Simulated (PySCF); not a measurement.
Ge(Cl)(OH) (ClGeHO), SMILES [OH][Ge][Cl] (connectivity only; charge and spin as stated), neutral, multiplicity 1. Heavy atoms are numbered as in [Ge:1]([Cl:2])[OH:3]. Hydrogens are named by the atom that carries them.

Geometry: ωB97X-D3(BJ)/def2-TZVP. The values are those of a single conformer.

All values below come from ωB97X/def2-TZVPD (PySCF).

Mulliken values depend strongly on the basis, most of all with diffuse functions as here. ESP charges are fitted to the potential on shells at 1.4 to 2.0 van der Waals radii. Atomic charges (e), one atom of each kind:

```tsv
atom	ESP fit	meta-Löwdin	Mulliken	IAO
Ge1	0.29	0.68	0.51	0.72
Cl2	-0.16	-0.32	-0.34	-0.33
O3 (OH)	-0.51	-0.70	-0.49	-0.75
H on O3	0.38	0.34	0.32	0.36
```
